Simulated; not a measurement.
Stepwise reaction of `COB(Br)Br` with hydrogen, as a gas-phase model of exchange steps in deposition or etching. ΔE in kJ/mol.

Program: an electronic-structure code. Geometries: PBE0-D4/def2-TZVP. ΔE: electronic, gas phase. CBS: MP2 limit from def2 TZ/QZ plus the TZ coupled-cluster correction, frozen cores. This one scheme is used for every species. Functionals use def2-TZVPP. B3LYP here is the variant with VWN-RPA as its local correlation; programs differ in this. For Br outer-core shells are correlated without core-valence functions, which leaves a few kJ/mol of doubt a bond. Scalar relativity is left out up to krypton. One conformer a species, not always the lowest.

| step | reaction | PBE-D4 | B3LYP-D4 | ωB97M-V | CCSD(T)/CBS |
| --- | --- | --- | --- | --- | --- |
| 1 | `COB(Br)Br` + H₂ → `COBBr` + HBr | 53.7 | 46.9 | 47.2 | 50.9 |
| 2 | `COBBr` + H₂ → `BOC` + HBr | 68.5 | 62.4 | 63.6 | 66.3 |

Problem. By hand: ΔE of the 2 steps together at CCSD(T)/CBS.

Solution. (50.9) + (66.3) = 117.2 kJ/mol, or 58.6 kJ/mol a step.

In ΔE each step is higher than the one before. All are uphill at CCSD(T)/CBS. PBE-D4 differs from CCSD(T)/CBS by 2.2 to 2.8 kJ/mol a step. Isolated molecules leave out the surface, adducts and barriers. Largest T1 diagnostic: 0.014.

Wall-clock times of runs on species here (2 to 8 atoms): PBE-D4/def2-TZVPP single point (5 runs), 0.1 to 2.3 s each; PBE0-D4/def2-TZVP vibrational analysis (5 runs), 0.15 s to 2.6 min each. They ran on 2 to 4 threads of AMD EPYC 7R13 or Arm Neoverse V1 (where recorded). Some hosts were shared with other jobs. The program was a development build.
